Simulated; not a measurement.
Reactions of `O[SiH](F)NBS`.

Calculated with an electronic-structure code (gas phase, PBE0-D4/def2-TZVP geometries, no zero-point term in ΔE). CCSD(T)/CBS adds triple-zeta CCSD(T) − MP2 to the extrapolated MP2 energy (def2 sets, frozen cores). This one scheme is used for every species. DFT in def2-TZVPP. For Ge outer-core shells are correlated without core-valence functions, which leaves a few kJ/mol of doubt a bond. Scalar relativity is left out up to krypton. Each species was taken in one conformer, which may not be the lowest.

```json
{"reaction": "`O[SiH](F)NBS` + `CN(C)[SiH2]O` → `CN([SiH2]O)[SiH](O)F` + `CNBS`", "HF/CBS(def2) (eV)": "0.00", "MP2/CBS(def2) (eV)": "-0.05", "ωB97M-V (eV)": "-0.06", "CCSD(T)/CBS(def2) (eV)": "-0.06"}
{"reaction": "`O[SiH](F)NBS` + CH₃OH → `COBS` + `N[SiH](O)F`", "HF/CBS(def2) (eV)": "-0.26", "MP2/CBS(def2) (eV)": "-0.20", "ωB97M-V (eV)": "-0.21", "CCSD(T)/CBS(def2) (eV)": "-0.20"}
{"reaction": "`O[SiH](F)NBS` + `N[SiH3]` → `O[SiH](F)N[SiH3]` + `NBS`", "HF/CBS(def2) (eV)": "-0.17", "MP2/CBS(def2) (eV)": "-0.17", "ωB97M-V (eV)": "-0.17", "CCSD(T)/CBS(def2) (eV)": "-0.17"}
{"reaction": "`O[SiH](F)NBS` + `C[SiH2]O` → `CBS` + `O[SiH2]N[SiH](O)F`", "HF/CBS(def2) (eV)": "0.26", "MP2/CBS(def2) (eV)": "0.29", "ωB97M-V (eV)": "0.31", "CCSD(T)/CBS(def2) (eV)": "0.29"}
{"reaction": "`O[SiH](F)NBS` + `F[SiH2]Cl` → `SBCl` + `O[SiH](F)N[SiH2]F`", "HF/CBS(def2) (eV)": "0.59", "MP2/CBS(def2) (eV)": "0.54", "ωB97M-V (eV)": "0.56", "CCSD(T)/CBS(def2) (eV)": "0.53"}
{"reaction": "`O[SiH](F)NBS` + `C[SiH2]N` → `N[SiH2][SiH](O)F` + `CNBS`", "HF/CBS(def2) (eV)": "1.86", "MP2/CBS(def2) (eV)": "1.82", "ωB97M-V (eV)": "1.73", "CCSD(T)/CBS(def2) (eV)": "1.71"}
{"reaction": "`O[SiH](F)NBS` + `[SH][GeH3]` → `O[SiH](F)[S][GeH3]` + `NBS`", "HF/CBS(def2) (eV)": "0.11", "MP2/CBS(def2) (eV)": "-0.09", "ωB97M-V (eV)": "-0.06", "CCSD(T)/CBS(def2) (eV)": "-0.04"}
{"reaction": "`O[SiH](F)NBS` + H₂O → `O[SiH](O)F` + `NBS`", "HF/CBS(def2) (eV)": "-0.66", "MP2/CBS(def2) (eV)": "-0.51", "ωB97M-V (eV)": "-0.56", "CCSD(T)/CBS(def2) (eV)": "-0.51"}
{"reaction": "`O[SiH](F)NBS` + `CN[SiH](C)O` → `CNBS` + `C[Si@H](O)N[Si@@H](O)F`", "HF/CBS(def2) (eV)": "-0.26", "MP2/CBS(def2) (eV)": "-0.31", "ωB97M-V (eV)": "-0.32", "CCSD(T)/CBS(def2) (eV)": "-0.31"}
{"reaction": "`O[SiH](F)NBS` + `CC(O)F` → `O[C@@H](F)[Si@H](O)F` + `CNBS`", "HF/CBS(def2) (eV)": "1.74", "MP2/CBS(def2) (eV)": "1.65", "ωB97M-V (eV)": "1.56", "CCSD(T)/CBS(def2) (eV)": "1.60"}
```

Largest T1 diagnostic: 0.013, for `COBS`.

Wall times of runs on species here (3 to 15 atoms): PBE0-D4/def2-TZVPP single point (26 runs), 0.2 to 14 s each on 2 to 4 threads, plus one NVIDIA H100 GPU for 4 of the runs; wB97M-V/def2-TZVPP single point (26 runs), 0.55 to 25 s each on 2 to 4 threads, plus one NVIDIA H100 GPU for 4 of the runs; CCSD(T)/def2-TZVPP single point (26 runs), 0.3 s to 5.6 min each on 2 to 4 threads, plus one NVIDIA H100 GPU for 6 of the runs; PBE0-D4/def2-TZVP vibrational analysis (20 runs), 0.8 s to 4 min each on 2 to 4 threads. They ran on various AMD EPYC, Arm Neoverse and Intel Xeon processors (where recorded). Some hosts and some GPUs were shared, and the program was a development build.
